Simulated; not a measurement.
`B[Si](Cl)(Cl)Cl` + `CNC` → `BN(C)C` + `Cl[SiH](Cl)Cl` at 400 K and 1 bar (cleavage of the B–Si bond).

Gas-phase electronic energies from the program, PBE0-D4/def2-TZVP geometries. CCSD(T)/CBS adds triple-zeta CCSD(T) − MP2 to the extrapolated MP2 energy (def2 sets, frozen cores). This one scheme is used for every species.

| species | CCSD(T)/CBS energy (Eh) | H − E (kJ/mol) | S (J/(mol·K)) |
| --- | --- | --- | --- |
| `B[Si](Cl)(Cl)Cl` | -1694.53226 | 101.2 | 402.1 |
| `CNC` | -135.00321 | 264.6 | 293.2 |
| `BN(C)C` | -160.43703 | 301.8 | 317.9 |
| `Cl[SiH](Cl)Cl` | -1669.16736 | 61.5 | 337.8 |

H − E and S are ideal-gas, rigid-rotor, harmonic terms from PBE0-D4/def2-TZVP. 1 Eh = 2625.50 kJ/mol, R = 8.31446 J/(mol·K).

By hand: ΔE, ΔH, ΔS and ΔG.

ΔE = (-160.43703) + (-1669.16736) − (-1694.53226) − (-135.00321) = -0.06892 Eh = -180.9 kJ/mol. Δ(H − E) = 301.8 + 61.5 − 101.2 − 264.6 = -2.5, so ΔH = -183.4 kJ/mol. ΔS = 317.9 + 337.8 − 402.1 − 293.2 = -39.6 J/(mol·K). ΔG = -183.4 − 400 × (-39.6)/1000 = -167.6 kJ/mol.

By hand: the equilibrium constant, and the temperature at which ΔG would vanish if ΔH and ΔS stayed fixed.

log₁₀ K = −ΔG/(RT ln 10) = 21.9. ΔG = 0 at ΔH/ΔS = 4631 K, far beyond where these terms or the molecules hold.

ΔH outweighs TΔS. A doubt of 5 kJ/mol in ΔE shifts log₁₀ K by 0.7 here. These are equilibria of isolated gas molecules and say nothing of rates. Largest T1 diagnostic: 0.012 (customary marks: 0.02 for closed shells, 0.045 for open ones).

Wall times of runs on species here (5 to 12 atoms): PBE0-D4/def2-TZVP relaxation (4 runs), 6.5 to 36 s each; PBE0-D4/def2-TZVP vibrational analysis (4 runs), 30 s to 5 min each. They ran on 2 to 4 threads of Arm Neoverse V2 or Intel Xeon Platinum 8581C (where recorded). Some hosts were shared with other jobs. The program was a development build.
